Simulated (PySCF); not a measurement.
Isomers of C8H12.

All values: PBE0/pcSseg-1 (PySCF) at GFN2-xTB geometries, gas phase, one conformer each.

(1) Rank by dipole moment, lowest first.
A. `C=C1C=C1C(C)(C)C`
B. `[CH2:1]=[CH:2][C@@H:3]1[CH2:4][CH:5]=[CH:6][CH2:7][CH2:8]1` with C1–C2–C3–C4 -118°, C2–C3–C4–C5 -168°, C3–C4–C5–C6 15°, C5–C6–C7–C8 17°, C6–C7–C8–C3 -48°
C. `[CH2:1]=[CH:2][CH2:3][CH2:4][CH2:5][C:6]1=[CH:7][CH2:8]1` with C1–C2–C3–C4 -120°, C2–C3–C4–C5 180°, C3–C4–C5–C6 180°, C4–C5–C6–C7 0°
D. `[CH2:1]=[CH:2][C@H:3]([CH3:4])[CH2:5][C:6]#[C:7][CH3:8]` with C1–C2–C3–C4 -121°, C2–C3–C5–C6 -172°

(2) Rank by HOMO–LUMO gap, highest first.
A. `[CH2:1]=[CH:2][CH2:3][CH2:4][CH2:5][C:6]1=[CH:7][CH2:8]1` with C1–C2–C3–C4 -120°, C2–C3–C4–C5 180°, C3–C4–C5–C6 180°, C4–C5–C6–C7 0°
B. `[CH2:1]=[CH:2][C@H:3]([CH3:4])[C:5]1=[CH:6][CH2:7][CH2:8]1` with C1–C2–C3–C4 -123°, C2–C3–C5–C6 112°
C. `C=C1C=C1C(C)(C)C`
D. `CC1([C@H]2C[C@@H]3[C@H]2[C@@H]31)C`
E. `[CH2:1]=[CH:2][C@@H:3]1[CH2:4][CH:5]=[CH:6][CH2:7][CH2:8]1` with C1–C2–C3–C4 -118°, C2–C3–C4–C5 -168°, C3–C4–C5–C6 15°, C5–C6–C7–C8 17°, C6–C7–C8–C3 -48°
F. `[CH2:1]=[CH:2][CH2:3][CH2:4][C:5](=[CH2:6])[CH:7]=[CH2:8]` with C1–C2–C3–C4 -118°, C2–C3–C4–C5 -179°, C3–C4–C5–C6 100°, C4–C5–C7–C8 -2°

Results:

(1) B (0.22 D), D (0.46 D), C (0.65 D), A (2.40 D).

(2) D (8.70 eV), E (7.50 eV), A (7.27 eV), B (7.00 eV), F (5.93 eV), C (5.74 eV).

All values together:

```csv
SMILES,μ (D),HOMO (eV),LUMO (eV),lowest IAO charge (e),highest IAO charge (e),lowest Hirshfeld charge (e),highest Hirshfeld charge (e)
C=CCCCC1=CC1,0.65,-6.85,0.42,-0.327 (C),+0.168 (H),-0.110 (C),+0.067 (H)
C1CC([C@@H]2[C@@H]3C[C@@H]32)C1,0.60,-6.89,1.58,-0.273 (C),+0.157 (H),-0.082 (C),+0.054 (H)
CC1(C)[C@@H]2[C@@H]3C[C@H]1[C@@H]32,0.20,-7.09,1.61,-0.430 (C),+0.153 (H),-0.125 (C),+0.049 (H)
C=C[C@H](C)C1=CCC1,0.12,-6.90,0.11,-0.414 (C),+0.150 (H),-0.117 (C),+0.045 (H)
CCCC1=CC=CC1,0.76,-6.03,-0.36,-0.417 (C),+0.165 (H),-0.117 (C),+0.054 (H)
C=CCCC(=C)C=C,0.17,-6.74,-0.81,-0.327 (C),+0.155 (H),-0.110 (C),+0.048 (H)
C=C[C@@H]1CC=CCC1,0.22,-7.00,0.50,-0.328 (C),+0.149 (H),-0.110 (C),+0.043 (H)
C=C1C=C1C(C)(C)C,2.40,-5.81,-0.07,-0.467 (C),+0.175 (H),-0.193 (C),+0.078 (H)
C=C[C@H](C)CC#CC,0.46,-7.08,0.41,-0.434 (C),+0.169 (H),-0.120 (C),+0.058 (H)
C1=C[C@H]2CC[C@@H]1CC2,0.27,-7.01,0.62,-0.261 (C),+0.145 (H),-0.070 (C),+0.043 (H)
C=CC(=C)/C=C\CC,0.41,-6.71,-0.78,-0.412 (C),+0.153 (H),-0.116 (C),+0.047 (H)
CC1=CCC=C[C@H]1C,0.27,-6.63,0.69,-0.420 (C),+0.151 (H),-0.118 (C),+0.044 (H)
```

Conformers: `[CH2:1]=[CH:2][CH2:3][CH2:4][CH2:5][C:6]1=[CH:7][CH2:8]1` with C1–C2–C3–C4 -120°, C2–C3–C4–C5 180°, C3–C4–C5–C6 180°, C4–C5–C6–C7 0°; `[CH2:1]1[CH2:2][CH:3]([C@@H:4]2[C@@H:5]3[CH2:6][C@H:7]23)[CH2:8]1` with C2–C3–C4–C5 166°, C8–C1–C2–C3 -11°, C1–C2–C3–C4 129°, C3–C4–C5–C6 -65°, C4–C5–C6–C7 -48°; `[CH2:1]=[CH:2][C@H:3]([CH3:4])[C:5]1=[CH:6][CH2:7][CH2:8]1` with C1–C2–C3–C4 -123°, C2–C3–C5–C6 112°; `[CH3:1][CH2:2][CH2:3][C:4]1=[CH:5][CH:6]=[CH:7][CH2:8]1` with C1–C2–C3–C4 -179°, C2–C3–C4–C5 107°; `[CH2:1]=[CH:2][CH2:3][CH2:4][C:5](=[CH2:6])[CH:7]=[CH2:8]` with C1–C2–C3–C4 -118°, C2–C3–C4–C5 -179°, C3–C4–C5–C6 100°, C4–C5–C7–C8 -2°; `[CH2:1]=[CH:2][C@@H:3]1[CH2:4][CH:5]=[CH:6][CH2:7][CH2:8]1` with C1–C2–C3–C4 -118°, C2–C3–C4–C5 -168°, C3–C4–C5–C6 15°, C5–C6–C7–C8 17°, C6–C7–C8–C3 -48°; `[CH2:1]=[CH:2][C@H:3]([CH3:4])[CH2:5][C:6]#[C:7][CH3:8]` with C1–C2–C3–C4 -121°, C2–C3–C5–C6 -172°; `[CH2:1]=[CH:2][C:3](=[CH2:4])/[CH:5]=[CH:6]\[CH2:7][CH3:8]` with C1–C2–C3–C4 -176°, C2–C3–C5–C6 82°, C5–C6–C7–C8 -121°; `[CH3:1][C:2]1=[CH:3][CH2:4][CH:5]=[CH:6][C@H:7]1[CH3:8]` with C2–C3–C4–C5 19°, C3–C4–C5–C6 -18°, C5–C6–C7–C8 -99°, C1–C2–C7–C6 158°.

Run times: 12 timed runs behind this (PBE0/pcSseg-1 NMR shielding; inputs of 20 atoms) needed 22 to 96 s of wall time each (median 40 s), on one thread of various AMD EPYC and Arm Neoverse processors (where recorded). Some hosts were shared with other jobs.
